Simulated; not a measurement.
Cu(CNMe)Cl (C2H3ClCuN). The state is a singlet with charge 0. Geometry B3LYP-D4/def2-SVP.

Cartesian coordinates in Å:
```
C -0.5373 0.6550 -0.1217
C 1.0834 -1.3213 0.2458
Cl -3.0099 3.6713 -0.6830
Cu -1.6867 2.0573 -0.3826
N 0.1955 -0.2388 0.0444
H 1.8498 -1.3287 -0.5440
H 0.5283 -2.2712 0.2166
H 1.5770 -1.2236 1.2245
```

Another isomer (singlet) lies 0.55 eV lower at PBE0-D4/def2-TZVP; other spin states weren't run for this one.

Task: Estimate the orbital energies around the gap (eV) with PBE-D4/def2-SVP, revPBE-D4/def2-TZVP, r2SCAN-D4/def2-TZVP, PBE0-D4/def2-SVP, ωB97X-V/def2-TZVP.

Result: 
```tsv
orbital	PBE-D4/def2-SVP	revPBE-D4/def2-TZVP	r2SCAN-D4/def2-TZVP	PBE0-D4/def2-SVP	ωB97X-V/def2-TZVP
HOMO−13	-14.63	-14.80	-15.45	-16.67	-19.51
HOMO−12	-12.57	-12.67	-13.18	-14.45	-17.26
HOMO−11	-12.57	-12.67	-13.18	-14.45	-17.26
HOMO−10	-11.10	-11.38	-11.94	-13.01	-16.01
HOMO−9	-9.50	-9.62	-10.00	-11.17	-13.84
HOMO−8	-9.50	-9.62	-10.00	-11.17	-13.84
HOMO−7	-7.17	-7.54	-7.91	-8.53	-11.37
HOMO−6	-6.78	-7.10	-7.39	-8.53	-11.37
HOMO−5	-6.78	-7.10	-7.39	-8.50	-11.34
HOMO−4	-5.90	-6.31	-6.58	-8.07	-10.97
HOMO−3	-5.90	-6.31	-6.58	-8.07	-10.97
HOMO−2	-5.65	-5.88	-6.10	-7.00	-9.74
HOMO−1	-5.19	-5.59	-5.90	-6.43	-9.23
HOMO	-5.19	-5.59	-5.90	-6.43	-9.23
LUMO	-1.82	-2.02	-1.94	-0.98	0.98
LUMO+1	-1.82	-2.02	-1.94	-0.98	0.98
LUMO+2	-0.02	-0.45	0.28	0.65	2.02
LUMO+3	0.55	0.22	0.70	1.36	2.75
LUMO+4	1.84	1.12	1.80	2.75	3.87
LUMO+5	1.85	1.46	2.24	2.75	4.26
```

Wall-clock times with 8 atoms in the input: PBE-D4/def2-SVP single point, 1.9 s; PBE0-D4/def2-SVP single point, 2.5 s; revPBE-D4/def2-TZVP single point, 3.6 s; r2SCAN-D4/def2-TZVP single point, 8 s; wB97X-V/def2-TZVP single point, 14 s. They ran on 2 threads of Arm Neoverse V1. Each time covers all that its run computed. The hosts were shared, and the program was a development build.
